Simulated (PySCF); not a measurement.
Species: C₇H₅FO.
SMILES with atom numbers: `[O:1]=[CH:2][c:3]1[cH:4][cH:5][c:6]([F:7])[cH:8][cH:9]1` (hydrogens: H10 on C2; H11 on C4; H12 on C5; H13 on C8; H14 on C9)

Structure used (GFN2-xTB), in Å, numbered top down from 1:
```xyz
14
C7H5FO angstrom
O      3.159    0.290   -0.444
C      2.297   -0.504   -0.172
C      0.865   -0.195   -0.064
C      0.421    1.110   -0.285
C     -0.920    1.419   -0.189
C     -1.811    0.407    0.131
F     -3.119    0.699    0.227
C     -1.400   -0.897    0.355
C     -0.055   -1.194    0.256
H      2.538   -1.569    0.023
H      1.150    1.867   -0.532
H     -1.285    2.420   -0.356
H     -2.130   -1.651    0.601
H      0.289   -2.203    0.427
```

The geometry is computed with GFN2-xTB (gas phase).

Take the most abundant isotopes and a rigid rotor. The values belong to one conformer with, in the numbering `[O:1]=[CH:2][c:3]1[cH:4][cH:5][c:6]([F:7])[cH:8][cH:9]1`, O1–C2–C3–C4 0°.

Task: Give the principal moments of inertia and the rotational constants in cm⁻¹.

Result: Ia = 98.15, Ib = 514.07, Ic = 612.22 u·Å²; 505379 MHz·u·Å²/I gives 5149, 983.1 and 825.5 MHz, that is A = 0.17175, B = 0.03279, C = 0.02754 cm⁻¹.

Task: Classify the top.

Result: A near-prolate asymmetric top; Ray's κ = -0.927.

Task: What does the inertial defect say?

Result: Planar: Δ = Ic − Ia − Ib = 0.00 u·Å². For a rigid frame Δ = −2 Σ m c², so it vanishes when all atoms lie in the ab plane; here none is more than 0.01 Å from it.

Task: Estimate the classical rotational partition function at 25 K, 50 K and 500 K.

Result: Point group Cs, symmetry number σ = 1; q = (√π/σ)·√((kT/h)³/(ABC)), k/h = 20836.6 MHz/K: 10300 at 25 K, 29200 at 50 K, 922000 at 500 K.

GFN2-xTB frequencies: not computed here. No vibrational averaging or centrifugal distortion is included, and the geometry carries the error of its method.

The B3LYP/pcJ-1 indirect spin-spin coupling run behind this (14 atoms in its input) took 59 s (wall time) on one thread (processor not recorded).
